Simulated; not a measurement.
Calculated with an electronic-structure code (gas phase, PBE0-D4/def2-TZVP geometries, no zero-point term in ΔE). CBS: MP2 limit from def2 TZ/QZ plus the TZ coupled-cluster correction, frozen cores. DFT in def2-TZVPP. B3LYP here is the variant with VWN-RPA as its local correlation; programs differ in this. HSE06 is defined as in plane-wave codes. For Ga outer-core shells are correlated without core-valence functions, which leaves a few kJ/mol of doubt a bond. Scalar relativity is left out up to krypton. One conformer a species, not always the lowest.

`N=[CH][AlH][F]` + `C[CH](C)[GaH][CH](C)C` → `N=[CH][AlH2]` + `C[CH](C)[Ga]([F])[CH](C)C`  (redistribution)

`N=[CH][AlH][F]`:

Cartesian coordinates in Å:
```
N 0.085 -0.258 -1.707
C 0.696 -0.253 -0.588
Al -0.209 0.205 1.103
F -1.804 0.564 0.866
H -0.900 -0.001 -1.596
H 1.759 -0.522 -0.645
H 0.374 0.265 2.566
```

`C[CH](C)[GaH][CH](C)C`:

```xyz
22

C     2.163   -0.838    1.879
C     1.627    0.231    0.932
C     0.858    1.311    1.684
Ga    0.598   -0.559   -0.580
C    -1.101    0.240   -1.246
C    -2.245   -0.272   -0.370
C    -1.366   -0.053   -2.717
H     2.805   -0.399    2.653
H     2.750   -1.597    1.354
H     1.352   -1.357    2.400
H     2.491    0.706    0.442
H     1.480    1.781    2.456
H     0.503    2.105    1.022
H    -0.019    0.898    2.193
H     1.123   -1.901   -1.242
H    -1.030    1.325   -1.106
H    -3.205    0.153   -0.688
H    -2.112   -0.015    0.686
H    -2.350   -1.361   -0.434
H    -0.591    0.361   -3.368
H    -1.406   -1.130   -2.908
H    -2.325    0.369   -3.041
```

`N=[CH][AlH2]`:

Cartesian coordinates in Å:
```
N -1.023 -0.904 -0.746
C -0.468 -0.431 0.303
Al 0.978 0.879 -0.028
H -1.767 -1.572 -0.521
H -0.800 -0.750 1.305
H 1.373 1.213 -1.521
H 1.707 1.566 1.207
```

`C[CH](C)[Ga]([F])[CH](C)C`:

Z-matrix (Å, degrees):
```
C
C 1 1.525
H 1 1.094 2 111.5
H 1 1.096 2 110.7 3 -118.9
H 1 1.092 2 112.0 3 120.3
Ga 2 1.980 1 111.0 3 -67.9
C 2 1.525 1 112.0 3 59.8
H 2 1.099 1 108.0 3 178.9
F 6 1.782 2 111.6 1 -33.5
C 6 1.979 2 137.7 1 146.6
H 7 1.096 2 110.8 1 56.6
H 7 1.093 2 112.5 1 176.9
H 7 1.095 2 111.6 1 -62.3
C 10 1.527 6 110.0 2 -126.5
C 10 1.523 6 114.0 2 0.1
H 10 1.098 6 103.9 2 118.3
H 14 1.095 10 111.6 6 67.4
H 14 1.096 10 110.7 6 -173.8
H 14 1.092 10 112.0 6 -53.5
H 15 1.096 10 110.9 6 177.7
H 15 1.094 10 111.7 6 -63.1
H 15 1.093 10 112.5 6 57.6
```

| level | ΔE (kcal/mol) | difference from CCSD(T)/CBS |
| --- | --- | --- |
| PBE-D4 | 17.3 | -1.4 |
| HSE06-D4 | 17.8 | -0.9 |
| PBE-QIDH | 18.3 | -0.4 |
| B3LYP | 17.6 | -1.1 |
| HSE06 | 17.7 | -1.0 |
| CAM-B3LYP | 17.8 | -0.9 |
| CCSD(T)/def2-SVP | 14.3 | -4.4 |
| HF/def2-TZVPP | 16.9 | -1.8 |
| MP2/def2-TZVPP | 18.8 | 0.1 |
| CCSD/CBS(def2) | 18.7 | 0.0 |
| CCSD(T)/CBS | 18.7 | 0 |

Largest T1 diagnostic among the species: 0.013.

At CCSD(T), def2-SVP lies −4.4 kcal/mol from the extrapolated value and def2-TZVPP −0.5 kcal/mol. From BLYP to BHLYP (50 % exact exchange), in def2-TZVPP and without D4, ΔE moves by +1.0 kcal/mol.

CCSD(T)/CBS has its own doubt, a few kJ/mol and more with outer-core shells, so smaller differences from it don't rank the levels.

Wall-clock times of runs on species here (7 to 22 atoms): PBE0-D4/def2-TZVPP single point (4 runs), 1.4 to 9.5 s each on 2 to 5 threads, plus one NVIDIA H100 GPU for 2 of the runs; PBE-D4/def2-TZVPP single point (4 runs), 1.4 to 8.5 s each on 2 to 5 threads, plus one NVIDIA H100 GPU for 2 of the runs; CCSD(T)/def2-SVP single point (4 runs), 0.65 to 6.5 s each on 2 to 5 threads, plus one NVIDIA H100 GPU for 2 of the runs; PBE0-D4/def2-TZVP relaxation (4 runs), 9.5 to 42 s each on 2 to 5 threads, plus one NVIDIA H100 GPU for 2 of the runs; CCSD(T)/def2-TZVPP single point (4 runs), 11 to 69 s each on 2 to 5 threads, plus one NVIDIA H100 GPU for 2 of the runs; PBE0-D4/def2-TZVP vibrational analysis (2 runs), 42 s to 2.8 min each on 2 threads. They ran on various AMD EPYC, Arm Neoverse and Intel Xeon processors. The hosts and some GPUs were shared with other jobs. The program was a development build.
